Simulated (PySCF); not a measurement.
## Energy profile

The step: C₂H₇B ([BH2][CH2][CH3]) + HF → BH₂F ([BH2][F]) + C₂H₆ (CC); bonds formed: B1–F7, C2–H6; bonds broken: B1–C2, H6–F7 (atoms numbered as in the saddle structure below).

```xyz
12
angstrom
B -0.0024 0.5083 1.3035
C 0.1649 -0.5865 0.0078
C -0.4639 -0.2444 -1.3373
H -1.0280 1.1124 1.2155
H 0.3531 0.0470 2.3453
H 1.0002 0.5482 0.2604
F 1.2198 1.5116 0.8089
H 1.1042 -1.1460 -0.1107
H -0.4621 -1.2962 0.5629
H -1.4272 0.2482 -1.1949
H 0.1655 0.4350 -1.9169
H -0.6242 -1.1376 -1.9444
```

Electronic energies by CCSD(T) at an estimated basis limit (MP2 extrapolated from triple and quadruple zeta, plus CCSD(T) − MP2 in triple zeta), on PBE0-D4/def2-TZVP structures; C2H8BF, singlet; no counterpoise correction. Computed with PySCF 2.14 with density fitting (its default auxiliary sets; JK sets also for MP2 and CCSD(T)) (basis: def2-TZVPP and def2-QZVPP); correlated methods freeze the cores. Extrapolation: Hartree–Fock as exp(−7.88 √X), correlation as X^−2.97.

**Question.** Give the profile in kJ/mol, counted from the separated reactants. (To be estimated.)

**Answer.** Computed:
```json
{"point": "separated: C2H7B (linked as [BH2][CH2][CH3]; B1, C2, C3, H4, H5, H8, H9, H10, H11, H12; singlet) + HF (H6, F7; singlet)", "kJ/mol": "0.0"}
{"point": "start structure", "kJ/mol": "-9.3"}
{"point": "saddle", "kJ/mol": "69.8"}
{"point": "end structure", "kJ/mol": "-147.8"}
{"point": "separated: BH2F (linked as [BH2][F]; B1, H4, H5, F7; singlet) + C2H6 (linked as [CH3][CH3]; C2, C3, H6, H8, H9, H10, H11, H12; singlet)", "kJ/mol": "-141.8"}
```

The T1 diagnostic stays at or below 0.014. The start structure is not quite a true minimum (one mode of 79i cm⁻¹).

For scale, one of the runs: CCSD(T)/def2-TZVPP, 236 basis functions, launched by `OMP_NUM_THREADS=4 python run.py`. Time: 19 min of wall clock on 4 CPU threads of an Intel Xeon; the host was shared. Peak host memory: 4.6 GiB.
